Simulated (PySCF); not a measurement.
The complex [Cu(NCH)4]2+ (charge +2) contains Cu(II), shell d9. The structure is a model geometry with rigid ligands and bond lengths from ionic radii, not a minimum; coordination tetrahedral, point group Td, metal–donor distances 2.03 Å.

```
13

Cu    0.0000    0.0000    0.0000
N     1.1720    1.1720    1.1720
C     1.8360    1.8360    1.8360
H     2.4595    2.4595    2.4595
N    -1.1720   -1.1720    1.1720
C    -1.8360   -1.8360    1.8360
H    -2.4595   -2.4595    2.4595
N    -1.1720    1.1720   -1.1720
C    -1.8360    1.8360   -1.8360
H    -2.4595    2.4595   -2.4595
N     1.1720   -1.1720   -1.1720
C     1.8360   -1.8360   -1.8360
H     2.4595   -2.4595   -2.4595
```

Method (PySCF 2.14, density fitting): CASSCF(9,5) with orbitals averaged over all microstates of the shell, strongly contracted NEVPT2 on the averaged canonical orbitals; basis x2c-TZVPall on the metal, x2c-SVPall elsewhere; spin-free X2C; gas phase; spin-orbit coupling by state interaction with the mean-field operator over all roots.

(1) What is the ground state?

(2) Where do the spin-allowed transitions within the shell lie?

(3) What ligand-field parameters describe the result?

(4) What are the magnetic parameters?

The ground state is orbitally degenerate in this regular structure, which would distort (Jahn–Teller), so its moment is that of the undistorted model. NEVPT2 lifts 2E from 2978 to 4106 cm⁻¹; on the d shell alone such lifts tend to overshoot.

The job took 14 s on one thread of Arm Neoverse V1 (shared host), with 180 basis functions, launched as `OMP_NUM_THREADS=1 python lf_run.py task.json out`.

Results:

(1) 2T2 (S = 1/2, orbital degeneracy 3), with 4.0 electrons in the lower (e-type) set and 5.0 in the upper (t2-type) set, by NEVPT2.

(2) By NEVPT2: 2E at 4106 cm⁻¹. The strongest, at 4106 cm⁻¹, has f = 2.6e-05.

(3) At NEVPT2 level: orbital energies 0, 0, 4106, 4106, 4106 cm⁻¹; 10Dq = 4106 cm⁻¹; ζ = 804 cm⁻¹ (free ion 818).

(4) Degenerate or low-lying orbital states mix with the ground state, so no spin-only Hamiltonian applies. The lowest spin-orbit level is 2-fold, effective g = 1.90, 1.90, 1.90; the next lies at 952.2 cm⁻¹. μeff is 2.48 μB at 300 K and 1.68 μB at 10 K; the spin-only value is 1.73 μB.
